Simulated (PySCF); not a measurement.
Compound: C₆H₆F₃P.
Numbering: `[F:1][C:2]([F:3])([F:4])[CH:5]1[CH:6]=[CH:7][PH:8][CH:9]=[CH:10]1` (hydrogens: H11 on C5; H12 on C6; H13 on C7; H14 on P8; H15 on C9; H16 on C10)

The same species was optimised twice, with GFN2-xTB and with PBE0-D3(BJ)/def2-SVP (PySCF), and the same property calculations (PySCF, gas phase) were run on both structures.

```
     coordinate  GFN2-xTB  PBE0-D3(BJ)/def2-SVP  change
      C6=C7 (Å)     1.325                 1.336  +0.011
     C9=C10 (Å)     1.325                 1.336  +0.011
      F1–C2 (Å)     1.341                 1.333  -0.008
      C2–F4 (Å)     1.343                 1.337  -0.006
      C2–F3 (Å)     1.343                 1.338  -0.005
      C5–C6 (Å)     1.509                 1.506  -0.003
     C5–C10 (Å)     1.508                 1.506  -0.002
      P8–C9 (Å)     1.814                 1.816  +0.002
      C7–P8 (Å)     1.815                 1.816  +0.001
      C2–C5 (Å)     1.522                 1.522   0.000
  C6–C5–C10 (°)     111.7                 114.6    +2.9
   C5–C6–C7 (°)     122.4                 125.1    +2.7
  C5–C10–C9 (°)     122.4                 125.0    +2.6
   C7–P8–C9 (°)      95.5                  97.8    +2.3
  P8–C9–C10 (°)     122.2                 124.0    +1.8
   C6–C7–P8 (°)     122.2                 124.0    +1.8
   F3–C2–C5 (°)     112.4                 111.2    -1.2
   F1–C2–F3 (°)     106.4                 107.5    +1.1
F1–C2–C5–C6 (°)        61                    64      +3
```

Rotational constants: A = 2597, B = 699.6, C = 620.5 MHz (GFN2-xTB) against A = 2560, B = 703.2, C = 618.3 MHz (PBE0-D3(BJ)/def2-SVP). Point groups within 0.08 Å: Cs and Cs.

On the GFN2-xTB structure: HOMO (eV) -6.97 [PBE0/pcSseg-1]; LUMO (eV) -0.37 [PBE0/pcSseg-1]; dipole (D) 1.88 [PBE0/pcSseg-1]; GIAO shielding of F1/F3/F4 (mean) (ppm) 258.5 [PBE0/pcSseg-1]; GIAO shielding of C2 (ppm) 50.3 [PBE0/pcSseg-1]; GIAO shielding of C5 (ppm) 138.7 [PBE0/pcSseg-1]; GIAO shielding of C6/C10 (mean) (ppm) 54.1 [PBE0/pcSseg-1]; GIAO shielding of C7/C9 (mean) (ppm) 51.3 [PBE0/pcSseg-1]; GIAO shielding of P8 (ppm) 435.9 [PBE0/pcSseg-1].

Task: What do these properties become on the PBE0-D3(BJ)/def2-SVP structure?

Result: 
```csv
property,level,on GFN2-xTB,on PBE0-D3(BJ)/def2-SVP,change
HOMO (eV),PBE0/pcSseg-1,-6.97,-6.74,+0.23
LUMO (eV),PBE0/pcSseg-1,-0.37,-0.63,-0.26
dipole (D),PBE0/pcSseg-1,1.88,1.36,-0.52
"energy, GFN2-xTB geometry as zero (kcal/mol)",PBE0/pcSseg-1,0.0,-1.5,-1.5
GIAO shielding of F1/F3/F4 (mean) (ppm),PBE0/pcSseg-1,258.5,263.5,+5.0
GIAO shielding of C2 (ppm),PBE0/pcSseg-1,50.3,53.4,+3.1
GIAO shielding of C5 (ppm),PBE0/pcSseg-1,138.7,139.1,+0.4
GIAO shielding of C6/C10 (mean) (ppm),PBE0/pcSseg-1,54.1,52.2,-1.9
GIAO shielding of C7/C9 (mean) (ppm),PBE0/pcSseg-1,51.3,51.9,+0.6
GIAO shielding of P8 (ppm),PBE0/pcSseg-1,435.9,428.5,-7.4
```

The heavy atoms differ by 0.134 Å rms after alignment. Among bonds between heavy atoms C6=C7 and C9=C10 change most and about equally (+0.011 Å). Changes are differences of the printed values. Neither structure is proved a minimum here.

Shape of the structure used: `[F:1][C:2]([F:3])([F:4])[CH:5]1[CH:6]=[CH:7][PH:8][CH:9]=[CH:10]1`: F1–C2–C5–C6 64°.

Wall times with 16 atoms in the input: PBE0/pcSseg-1 NMR shielding (2 runs), 33 to 41 s each; PBE0-D3(BJ)/def2-SVP geometry optimisation, 2.6 min. They ran on one thread of Arm Neoverse V2. This isn't a like-for-like benchmark. The hosts were shared, so the times are rough.
